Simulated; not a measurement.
The numbers below are computed, except where a source is named.
Np XIV, configuration [Hg] (the NIST ground configuration).

Level of theory: non-relativistic Kohn-Sham, LB94 model potential, spin-polarised, spherical densities, point nucleus; relativity is left out, which matters for an element this heavy (a radial shooting solver on a logarithmic mesh with Libxc functionals).

Energy parts (eV):
part                   energy
kinetic             716566.50
electron-nucleus  -1681499.80
Hartree             261312.51
(The LB94 potential has no energy functional, so no total or exchange-correlation energy is given.)

Orbitals (lengths in bohr, moments of r in powers of bohr; <r^-3> diverges for s and p1/2; r(max) is where P^2 peaks; r(90%) holds 90 % of the orbital's charge):
orbital  occ.  eigenvalue (eV)   r(max)  r(90%)      <r^2>  <r^-3>
1s          2        -103195.5  0.01080  0.0289  0.0003526       -
2s          2        -18136.43  0.05836   0.104   0.005407       -
2p          6        -17568.64  0.04515  0.0923   0.003966   29220
3s          2        -4761.027   0.1576   0.246    0.03249       -
3p          6        -4480.613   0.1476   0.238    0.02961    6631
3d         10        -3954.678   0.1149   0.213    0.02237    1209
4s          2        -1375.080   0.3438   0.512     0.1458       -
4p          6        -1244.711   0.3403   0.516     0.1461    1709
4d         10        -1001.196   0.3276   0.522     0.1444   287.4
4f         14        -663.9588   0.2764   0.523     0.1343   74.89
5s          2        -465.0695   0.7002    1.03     0.5970       -
5p          6        -413.5851   0.7202    1.07     0.6439   432.1
5d         10        -322.5846   0.7681    1.18     0.7672   62.90
6s          2        -219.2898    1.357    1.90      2.101       -
6p          0        -199.2460    1.428    2.01      2.335   133.3
7s          0        -130.5127    2.330    3.08      5.618       -

The highest occupied level is 6s at -219.29 eV. The electron density at the nucleus is 5.811e+05 e/bohr^3. Summed over all electrons, <r^2> = 21.93 bohr^2, which gives a Langevin (diamagnetic) susceptibility term of -17.4 x 10^-6 cm^3/mol.

Run time: the run behind this needed 0.49 s of wall time on one thread (processor not recorded).
